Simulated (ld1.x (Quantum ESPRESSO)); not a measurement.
## Pseudopotential generation for Bi: PAW, PW91, fully relativistic.

```
Element                 : bismuth
Generator               : ld1.x (Quantum ESPRESSO) 7.5
Type                    : PAW
Functional              : PW91
Relativity              : fully relativistic
Frozen core             : [Xe] 4f14
Valence charge          : 15
Reference configuration : 5d10 6s2 6p3
Partial waves           : 6s (bound): rcut 1.40, rcutus 1.85 bohr; 6s channel at 1.55 Ry: rcut 1.40, rcutus 1.85 bohr; 6p (bound): rcut 1.80, rcutus 1.95 bohr; 6p channel at -0.05 Ry: rcut 1.80, rcutus 1.95 bohr; 5d (bound): rcut 1.90, rcutus 2.05 bohr; 5d channel at 1.65 Ry: rcut 1.90, rcutus 2.05 bohr
Local potential         : all-electron potential smoothed inside 1.80 bohr (lloc = -1)
Core correction         : Bessel-smoothed model core, default radius (core density twice the valence density)
Augmentation charge     : PSQ, inside the norm-conserving radii
```

Open shells are filled in proportion to 2j + 1 (rel_dist='average').

All-electron outer shells of the reference configuration (PW91, scalar-relativistic, ld1.x):

| shell | level (eV) | outermost node (bohr) | outermost maximum (bohr) |
| --- | --- | --- | --- |
| 4f | -152.69 | – | 0.34 |
| 5p | -95.90 | 0.48 | 0.86 |
| 5d | -27.11 | 0.51 | 1.03 |
| 6s | -14.55 | 0.98 | 1.88 |
| 6p | -4.62 | 1.14 | 2.44 |

(1) Does the generator finish with these settings?

Results:

(1) No. ld1.x (Quantum ESPRESSO) 7.5 stopped with "new_paw_hamiltonian: negative rho": the spherical valence density built from the smooth waves and the augmentation charge turned negative at some radius.

Run time: the run behind this lasted 0.2 s of wall time on one thread (processor not recorded).
